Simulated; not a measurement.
The numbers below are computed, except where a source is named.
Rf3+, 101 electrons, occupied as [Rn] 5f14 7s1 (the NIST ground configuration).

Level of theory: scalar-relativistic Kohn-Sham, r2SCAN, spin-polarised, spherical densities, finite nucleus; open shells are filled with parallel spins first (spin-orbit coupling, left out, can overturn this in heavy ions); meta-GGA in the generalised Kohn-Sham scheme; Fermi nuclear charge, rms radius 5.95 fm (estimated from 0.836 A^(1/3) + 0.57 fm) (a radial shooting solver on a logarithmic mesh with Libxc functionals).

Energy parts (hartree):
part                       energy
total                 -38464.0569
kinetic                48112.3130
electron-nucleus      -99911.7261
Hartree                13927.1287
exchange-correlation    -591.7725

Orbitals (lengths in bohr, moments of r in powers of bohr; r(max) is where P^2 peaks):
orbital  occ.  eigenvalue (hartree)    r(max)
1s up       1             -5800.413  0.006350
1s down     1             -5800.413  0.006350
2s up       1             -1142.199   0.03946
2s down     1             -1142.198   0.03946
2p up       3             -900.0951   0.03520
2p down     3             -900.0948   0.03520
3s up       1             -300.7417    0.1129
3s down     1             -300.7415    0.1129
3p up       3             -235.1522    0.1190
3p down     3             -235.1520    0.1190
3d up       5             -188.7231   0.09809
3d down     5             -188.7229   0.09809
4s up       1             -83.06226    0.2502
4s down     1             -83.06151    0.2502
4p up       3             -61.71015    0.2737
4p down     3             -61.70931    0.2737
4d up       5             -43.92650    0.2762
4d down     5             -43.92559    0.2762
4f up       7             -26.44194    0.2353
4f down     7             -26.44119    0.2353
5s up       1             -20.50533    0.5064
5s down     1             -20.50457    0.5064
5p up       3             -13.62402    0.5701
5p down     3             -13.62330    0.5701
5d up       5              -7.40124    0.6318
5d down     5              -7.39984    0.6318
6s up       1              -3.94190     1.049
6s down     1              -3.94173     1.049
6p up       3              -2.29293     1.276
6p down     3              -2.28919     1.276
5f up       7              -1.70571    0.7401
5f down     7              -1.70247    0.7398
7s up       1              -1.04721     2.499
7s down     0              -0.96298     2.471

The highest occupied level is 7s up at -28.496 eV. The density falls to 0.001 e/bohr^3 at r = 3.81 bohr. For comparison, the ionisation energy in NIST's Atomic Spectra Database is 31.87 eV (theoretical). In exact Kohn-Sham theory the highest level is minus the ionisation energy, but local and semilocal functionals leave it too shallow, through self-interaction and a potential that decays too fast; potentials with the right tail come closer. The electron density at the nucleus is 1.95e+07 e/bohr^3 (large components only). Summed over all electrons, <r^2> = 51.17 bohr^2, which gives a Langevin (diamagnetic) susceptibility term of -40.5 x 10^-6 cm^3/mol. The spin density at the nucleus is 844.0 e/bohr^3 (1s 3.6, 2s 1.1, 3s 0.9, 4s 0.1, 5s 2.3, 6s 9.6, 7s 826.5).

The run behind this needed 0.26 s of wall time on one thread (processor not recorded).
